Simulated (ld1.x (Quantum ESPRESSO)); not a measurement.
LDA (PZ) PAW dataset for neptunium, fully relativistic all-electron reference.

ld1.x (Quantum ESPRESSO) 7.5 was run on this input:

```
&input
   title='Np', zed=93., rel=2, dft='PZ', iswitch=3,
   config='[Rn] 5f4 6d1 7s1 7p0', rel_dist='average',
   nld=7, rlderiv=3.85, eminld=-6.0, emaxld=5.0, deld=0.02
 /
 &inputp
   pseudotype=3, lpaw=.true., tm=.true., lloc=-2, rcloc=2.40,
   nlcc=.true., new_core_ps=.true., rcore=1.30,
   which_augfun='BESSEL', rmatch_augfun=0.80,
   file_pseudopw='Np.UPF', file_wfcaegen='ae.wfc', file_wfcncgen='nc.wfc', file_beta='beta', file_chi='chi', file_wfcusgen='us.wfc'
 /
8
6S  1  0   2.00   0.00  2.15  2.75  0.0
7S  2  0   1.00   0.00  2.15  2.75  0.0
6P  2  1   6.00   0.00  2.55  3.40  0.0
7P  3  1   0.00   0.00  2.55  3.40  0.0
6D  3  2   1.00   0.00  3.05  3.55  0.0
6D  3  2   0.00   3.80  3.05  3.55  0.0
5F  4  3   4.00   0.00  1.10  1.45  0.0
5F  4  3   0.00   2.00  1.10  1.45  0.0
 &test
   configts(1)='5f4 6s2 6p6 6d1 7s1 7p0'
 /
```

Command:

```bash
ld1.x < Np.in > Np.out
```

The program printed (shortened: banner, matrices, multipoles, cross overlaps and the repeated all-electron block are left out):

```
Program LD1 v.7.5
     --------------------------- All-electron run ----------------------------

     Np
     dirac relativistic calculation

     atomic number is 93.00
     dft =PZ   lsd =0 sic =0 latt =0  beta=0.20 tr2=1.0E-14
     Exchange-correlation= PZ
                           (   1   1   0   0   0   0   0)
     mesh =1293 r(mesh) = 101.23054 a.u. xmin = -7.00 dx = 0.01250
     1 Ry =  13.60569312 eV, c = 137.03599908

     n l j   nl                  e(Ry)          e(Ha)          e(eV)
     Spin orbit split results
     1 0 0.5 1S 1( 2.00)     -8735.8893     -4367.9446   -118857.8288
     2 0 0.5 2S 1( 2.00)     -1638.7002      -819.3501    -22295.6524
     2 1 0.5 2P 1( 2.00)     -1580.6860      -790.3430    -21506.3287
     2 1 1.5 2P 1( 4.00)     -1283.9009      -641.9505    -17468.3617
     3 0 0.5 3S 1( 2.00)      -415.4806      -207.7403     -5652.9020
     3 1 0.5 3P 1( 2.00)      -389.1376      -194.5688     -5294.4871
     3 1 1.5 3P 1( 4.00)      -320.5640      -160.2820     -4361.4960
     4 0 0.5 4S 1( 2.00)      -106.8848       -53.4424     -1454.2414
     4 1 0.5 4P 1( 2.00)       -94.9967       -47.4984     -1292.4960
     4 1 1.5 4P 1( 4.00)       -77.0006       -38.5003     -1047.6463
     3 2 1.5 3D 1( 4.00)      -279.0410      -139.5205     -3796.5460
     3 2 2.5 3D 1( 6.00)      -265.2107      -132.6053     -3608.3749
     5 0 0.5 5S 1( 2.00)       -24.3089       -12.1544      -330.7389
     5 1 0.5 5P 1( 2.00)       -19.6490        -9.8245      -267.3378
     5 1 1.5 5P 1( 4.00)       -15.3030        -7.6515      -208.2086
     4 2 1.5 4D 1( 4.00)       -58.1259       -29.0630      -790.8432
     4 2 2.5 4D 1( 6.00)       -54.8289       -27.4144      -745.9847
     6 0 0.5 6S 1( 2.00)        -4.1259        -2.0629       -56.1356
     5 2 1.5 5D 1( 4.00)        -8.4972        -4.2486      -115.6108
     5 2 2.5 5D 1( 6.00)        -7.8517        -3.9258      -106.8272
     4 3 2.5 4F 1( 6.00)       -29.9855       -14.9927      -407.9733
     4 3 3.5 4F 1( 8.00)       -29.1180       -14.5590      -396.1706
     6 1 0.5 6P 1( 2.00)        -2.7687        -1.3844       -37.6704
     6 1 1.5 6P 1( 4.00)        -2.0557        -1.0279       -27.9698
     5 3 2.5 5F 1( 1.71)        -0.8111        -0.4055       -11.0351
     5 3 3.5 5F 1( 2.29)        -0.7396        -0.3698       -10.0624
     6 2 1.5 6D 1( 0.40)        -0.6256        -0.3128        -8.5117
     6 2 2.5 6D 1( 0.60)        -0.5800        -0.2900        -7.8918
     7 0 0.5 7S 1( 1.00)        -0.7151        -0.3575        -9.7291
     7 1 0.5 7P 1( 0.00)        -0.4649        -0.2325        -6.3254
     7 1 1.5 7P 1( 0.00)        -0.3882        -0.1941        -5.2817
     Averaged results
     1 0     1S 1( 2.00)     -8735.8893     -4367.9446   -118857.8288
     2 0     2S 1( 2.00)     -1638.7002      -819.3501    -22295.6524
     2 1     2P 1( 6.00)     -1382.8293      -691.4146    -18814.3507
     3 0     3S 1( 2.00)      -415.4806      -207.7403     -5652.9020
     3 1     3P 1( 6.00)      -343.4219      -171.7110     -4672.4930
     4 0     4S 1( 2.00)      -106.8848       -53.4424     -1454.2414
     4 1     4P 1( 6.00)       -82.9993       -41.4996     -1129.2628
     3 2     3D 1(10.00)      -270.7428      -135.3714     -3683.6434
     5 0     5S 1( 2.00)       -24.3089       -12.1544      -330.7389
     5 1     5P 1( 6.00)       -16.7517        -8.3758      -227.9183
     4 2     4D 1(10.00)       -56.1477       -28.0738      -763.9281
     6 0     6S 1( 2.00)        -4.1259        -2.0629       -56.1356
     5 2     5D 1(10.00)        -8.1099        -4.0549      -110.3406
     4 3     4F 1(14.00)       -29.4898       -14.7449      -401.2289
     6 1     6P 1( 6.00)        -2.2934        -1.1467       -31.2034
     5 3     5F 1( 4.00)        -0.7702        -0.3851       -10.4792
     6 2     6D 1( 1.00)        -0.5983        -0.2991        -8.1398
     7 0     7S 1( 1.00)        -0.7151        -0.3575        -9.7291
     7 1     7P 1( 0.00)        -0.4138        -0.2069        -5.6296

     final scf error:  6.4E-15 reached in  29 iterations

     Etot =  -57729.479864 Ry,  -28864.739932 Ha, -785449.587176 eV

     Ekin =   71266.048617 Ry,   35633.024308 Ha,  969623.987570 eV
     Encl = -149500.755588 Ry,  -74750.377794 Ha,-2034061.402183 eV
     Eh   =   21452.590164 Ry,   10726.295082 Ha,  291877.358459 eV
     Exc  =    -947.363056 Ry,    -473.681528 Ha,  -12889.531022 eV

     normalization and overlap integrals

     s(1S/1S) =  1.000000  <r> =   0.0134  <r2> =    0.0003  r(max) =   0.0080
     s(2S/2S) =  1.000000  <r> =   0.0556  <r2> =    0.0037  r(max) =   0.0476
     s(2P/2P) =  1.000000  <r> =   0.0449  <r2> =    0.0026  r(max) =   0.0344
     s(2P/2P) =  1.000000  <r> =   0.0553  <r2> =    0.0037  r(max) =   0.0431
     s(3S/3S) =  1.000000  <r> =   0.1448  <r2> =    0.0242  r(max) =   0.1343
     s(3P/3P) =  1.000000  <r> =   0.1360  <r2> =    0.0217  r(max) =   0.1246
     s(3P/3P) =  1.000000  <r> =   0.1546  <r2> =    0.0278  r(max) =   0.1430
     s(4S/4S) =  1.000000  <r> =   0.3145  <r2> =    0.1118  r(max) =   0.2989
     s(4P/4P) =  1.000000  <r> =   0.3127  <r2> =    0.1114  r(max) =   0.2952
     s(4P/4P) =  1.000000  <r> =   0.3496  <r2> =    0.1389  r(max) =   0.3304
     s(3D/3D) =  1.000000  <r> =   0.1332  <r2> =    0.0208  r(max) =   0.1100
     s(3D/3D) =  1.000000  <r> =   0.1387  <r2> =    0.0224  r(max) =   0.1142
     s(5S/5S) =  1.000000  <r> =   0.6529  <r2> =    0.4768  r(max) =   0.6172
     s(5P/5P) =  1.000000  <r> =   0.6784  <r2> =    0.5170  r(max) =   0.6408
     s(5P/5P) =  1.000000  <r> =   0.7581  <r2> =    0.6453  r(max) =   0.7081
     s(4D/4D) =  1.000000  <r> =   0.3458  <r2> =    0.1378  r(max) =   0.3182
     s(4D/4D) =  1.000000  <r> =   0.3568  <r2> =    0.1465  r(max) =   0.3262
     s(6S/6S) =  1.000000  <r> =   1.4376  <r2> =    2.3091  r(max) =   1.3230
     s(5D/5D) =  1.000000  <r> =   0.8465  <r2> =    0.8141  r(max) =   0.7633
     s(5D/5D) =  1.000000  <r> =   0.8747  <r2> =    0.8692  r(max) =   0.7925
     s(4F/4F) =  1.000000  <r> =   0.3449  <r2> =    0.1392  r(max) =   0.2773
     s(4F/4F) =  1.000000  <r> =   0.3503  <r2> =    0.1435  r(max) =   0.2808
     s(6P/6P) =  1.000000  <r> =   1.6067  <r2> =    2.9030  r(max) =   1.4440
     s(6P/6P) =  1.000000  <r> =   1.8501  <r2> =    3.8554  r(max) =   1.6362
     s(5F/5F) =  1.000000  <r> =   1.3807  <r2> =    2.3662  r(max) =   1.0176
     s(5F/5F) =  1.000000  <r> =   1.4256  <r2> =    2.5377  r(max) =   1.0304
     s(6D/6D) =  1.000000  <r> =   2.8315  <r2> =    9.3245  r(max) =   2.2646
     s(6D/6D) =  1.000000  <r> =   2.9758  <r2> =   10.2977  r(max) =   2.3807
     s(7S/7S) =  1.000000  <r> =   3.6725  <r2> =   15.0757  r(max) =   3.2541
     s(7P/7P) =  1.000000  <r> =   4.4670  <r2> =   22.3641  r(max) =   3.9251
     s(7P/7P) =  1.000000  <r> =   5.0481  <r2> =   28.5078  r(max) =   4.5037

     ------------------------ End of All-electron run ------------------------

     --------------------- Generating PAW atomic setup --------------------

      Generating local potential from pseudized AE potential:
      Matching radius rcloc =   2.4000
      Enforcing V''(0)=0 (lloc=-2)

      Local pseudo, rcloc= 2.381 Estimated cut-off energy=     5.66 Ry

      Computing core charge for nlcc:

       r > 1.31 : true rho core
      Core charge pseudized with two Bessel functions
      Integrated core pseudo-charge :  19.67

     Fully relativistic calculation: |psi|^2

     Wfc 6S LC norm =  0.99969124 SC norm =  0.00030876 missing  0.00000000
     Speed at rcutus      0.285 a.u.,  v/c =  0.002083,  (v/c)^2 = -0.00000434

     Wfc 7S LC norm =  0.99995349 SC norm =  0.00004509 missing  0.00000142
     Speed at rcutus      0.553 a.u.,  v/c =  0.004035,  (v/c)^2 =  0.00001628

     Wfc 6P LC norm =  0.99975382 SC norm =  0.00024617 missing  0.00000001
     Speed at rcutus      0.162 a.u.,  v/c =  0.001179,  (v/c)^2 = -0.00000139

     Wfc 6P LC norm =  0.99981412 SC norm =  0.00018582 missing  0.00000006
     Speed at rcutus      0.208 a.u.,  v/c =  0.001519,  (v/c)^2 = -0.00000231

     Wfc 7P LC norm =  0.99996900 SC norm =  0.00003080 missing  0.00000020
     Speed at rcutus      0.434 a.u.,  v/c =  0.003169,  (v/c)^2 =  0.00001004

     Wfc 7P LC norm =  0.99997484 SC norm =  0.00002251 missing  0.00000265
     Speed at rcutus      0.363 a.u.,  v/c =  0.002645,  (v/c)^2 =  0.00000700

     Wfc 6D LC norm =  0.99992403 SC norm =  0.00007592 missing  0.00000004
     Speed at rcutus      0.316 a.u.,  v/c =  0.002303,  (v/c)^2 =  0.00000530

     Wfc 6D LC norm =  0.99993188 SC norm =  0.00006636 missing  0.00000176
     Speed at rcutus      0.346 a.u.,  v/c =  0.002521,  (v/c)^2 =  0.00000636

     Wfc 5F LC norm =  0.99967111 SC norm =  0.00032888 missing  0.00000000
     Speed at rcutus      1.861 a.u.,  v/c =  0.013582,  (v/c)^2 =  0.00018447

     Wfc 5F LC norm =  0.99968752 SC norm =  0.00031235 missing  0.00000012
     Speed at rcutus      1.880 a.u.,  v/c =  0.013717,  (v/c)^2 =  0.00018815
      Wfc-us  6S rcutus= 2.766  Estimated cut-off energy=     7.66 Ry
      Wfc-us  7S rcutus= 2.766  Estimated cut-off energy=    15.58 Ry
      Wfc-us  6P rcutus= 3.378  Estimated cut-off energy=     7.98 Ry
      Wfc-us  6P rcutus= 3.378  Estimated cut-off energy=     7.75 Ry
      Wfc-us  7P rcutus= 3.378  Estimated cut-off energy=     6.25 Ry
      Wfc-us  7P rcutus= 3.378  Estimated cut-off energy=    14.56 Ry
      Wfc-us  6D rcutus= 3.552  Estimated cut-off energy=     9.28 Ry
      Wfc-us  6D rcutus= 3.552  Estimated cut-off energy=     9.22 Ry
      Wfc-us  6D rcutus= 3.552  Estimated cut-off energy=    13.32 Ry
      Wfc-us  6D rcutus= 3.552  Estimated cut-off energy=    12.95 Ry
      Wfc-us  5F rcutus= 1.444  Estimated cut-off energy=    75.08 Ry
      Wfc-us  5F rcutus= 1.444  Estimated cut-off energy=    74.94 Ry
      Wfc-us  5F rcutus= 1.444  Estimated cut-off energy=    98.04 Ry
      Wfc-us  5F rcutus= 1.444  Estimated cut-off energy=    95.17 Ry

     Required augmentation: BESSEL   radius:    0.800000
     Suggested rho cutoff for augmentation: 240.09 Ry

     Estimated PAW energy =-1047.479616 Ryd

     ------------------- End of pseudopotential generation -------------------

     Computing logarithmic derivative in   3.85230

       Warning: n=3, l=1 expected 1 nodes, found 0
       Setting wfc to zero for this iteration
       (This warning will only be printed once per wavefunction)

       Zero norm: self consistency problem; state:  9 (l=  1, j=0.5)
     Computing logarithmic derivative in   3.85230
     Computing the partial wave expansion
     R is outside the sphere for l=    0 j= 0.50
     R is outside the sphere for l=    0 j= 0.50
     R is outside the sphere for l=    1 j= 0.50
     R is outside the sphere for l=    1 j= 0.50
     R is outside the sphere for l=    1 j= 1.50
     R is outside the sphere for l=    1 j= 1.50
     R is outside the sphere for l=    2 j= 1.50
     R is outside the sphere for l=    2 j= 1.50
     R is outside the sphere for l=    2 j= 2.50
     R is outside the sphere for l=    2 j= 2.50
     R is outside the sphere for l=    3 j= 2.50
     R is outside the sphere for l=    3 j= 2.50
     R is outside the sphere for l=    3 j= 3.50
     R is outside the sphere for l=    3 j= 3.50

     ---------------------- Testing the pseudopotential ----------------------

     Np
     dirac relativistic calculation

     atomic number is 93.00   valence charge is 15.00
     dft = SLA  PZ   NOGX NOGC   lsd =0 sic =0 latt =0  beta=0.20 tr2=1.0E-14
     mesh =1293 r(mesh) = 101.23054 xmin = -7.00 dx = 0.01250

     n l  j  nl             e AE (Ry)       e PS (Ry)    De AE-PS (Ry)
     4 3 2.5 5F   1( 1.71)       -0.81106       -0.81106        0.00000
     4 3 3.5 5F   1( 2.29)       -0.73957       -0.73957        0.00000
     1 0 0.5 6S   1( 2.00)       -4.12589       -4.12589        0.00000
     2 1 0.5 6P   1( 2.00)       -2.76873       -2.76873        0.00000
     2 1 1.5 6P   1( 4.00)       -2.05574       -2.05575        0.00000
     3 2 1.5 6D   1( 0.40)       -0.62560       -0.62560        0.00000
     3 2 2.5 6D   1( 0.60)       -0.58004       -0.58004        0.00000
     2 0 0.5 7S   1( 1.00)       -0.71507       -0.71507        0.00000
     3 1 0.5 7P   1( 0.00)       -0.46491       -0.46491        0.00000
     3 1 1.5 7P   1( 0.00)       -0.38820       -0.38820        0.00000

     eps = 6.5E-15  iter =  6

     Etot =  -57729.479864 Ry,  -28864.739932 Ha, -785449.587176 eV
     Etotps = -1047.479622 Ry,    -523.739811 Ha,  -14251.686288 eV

     Ekin =     261.679055 Ry,     130.839528 Ha,    3560.324921 eV
     Encl =    -460.734632 Ry,    -230.367316 Ha,   -6268.614012 eV
     Ehrt =      98.939009 Ry,      49.469505 Ha,    1346.133799 eV
     Ecxc =    -947.363055 Ry,    -473.681527 Ha,  -12889.530996 eV
     (Ecc =     -46.880197 Ry,     -23.440099 Ha,    -637.837578 eV)

     ---------------------- End of pseudopotential test ----------------------
```

Generation and configuration tests took about 4.2 s on one core of a shared server CPU.
